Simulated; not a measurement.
Values are calculated unless marked as measured or tabulated.
Pd II, configuration [Kr] 4d9 (the NIST ground configuration).

Code: a radial shooting solver on a logarithmic mesh with Libxc functionals. Model: scalar-relativistic Kohn-Sham, BLYP, spin-unpolarised, spherical densities, point nucleus.

Energy parts (eV):
part                       energy
total                 -137312.093
kinetic                142435.382
electron-nucleus      -331290.467
Hartree                 55464.866
exchange-correlation    -3921.874

Orbitals (lengths in bohr, moments of r in powers of bohr; <r^-3> diverges for s and p1/2; r(90%) holds 90 % of the orbital's charge):
[
 {"orbital": "1s", "occ.": "2", "eigenvalue (eV)": "-24181.95", "<r^-3>": "-", "<r^2>": "0.001371", "r(90%)": "0.0571"},
 {"orbital": "2s", "occ.": "2", "eigenvalue (eV)": "-3540.334", "<r^-3>": "-", "<r^2>": "0.02256", "r(90%)": "0.214"},
 {"orbital": "2p", "occ.": "6", "eigenvalue (eV)": "-3175.575", "<r^-3>": "3506", "<r^2>": "0.01776", "r(90%)": "0.196"},
 {"orbital": "3s", "occ.": "2", "eigenvalue (eV)": "-647.3233", "<r^-3>": "-", "<r^2>": "0.1647", "r(90%)": "0.559"},
 {"orbital": "3p", "occ.": "6", "eigenvalue (eV)": "-527.4622", "<r^-3>": "618.2", "<r^2>": "0.1667", "r(90%)": "0.570"},
 {"orbital": "3d", "occ.": "10", "eigenvalue (eV)": "-336.9894", "<r^-3>": "84.15", "<r^2>": "0.1527", "r(90%)": "0.567"},
 {"orbital": "4s", "occ.": "2", "eigenvalue (eV)": "-96.6470", "<r^-3>": "-", "<r^2>": "1.012", "r(90%)": "1.37"},
 {"orbital": "4p", "occ.": "6", "eigenvalue (eV)": "-62.4007", "<r^-3>": "99.87", "<r^2>": "1.240", "r(90%)": "1.54"},
 {"orbital": "4d", "occ.": "9", "eigenvalue (eV)": "-14.5591", "<r^-3>": "7.442", "<r^2>": "2.645", "r(90%)": "2.38"},
 {"orbital": "5s", "occ.": "0", "eigenvalue (eV)": "-11.2137", "<r^-3>": "-", "<r^2>": "9.569", "r(90%)": "4.30"},
 {"orbital": "5p", "occ.": "0", "eigenvalue (eV)": "-6.4298", "<r^-3>": "5.476", "<r^2>": "16.32", "r(90%)": "5.66"}
]

The highest occupied level is 4d at -14.559 eV. For comparison, the ionisation energy in NIST's Atomic Spectra Database is 19.4 eV (semi-empirical). In exact Kohn-Sham theory the highest level is minus the ionisation energy, but local and semilocal functionals leave it too shallow, through self-interaction and a potential that decays too fast; potentials with the right tail come closer.

Run on one thread of a shared host, so times are rough (Arm Neoverse N1): 0.16 s of CPU time, 0.16 s wall, 14 iterations on 2602 mesh points.

Beside tabulated values, note that spin-unpolarised runs miss the spin-polarisation part of the exchange energy of open shells.
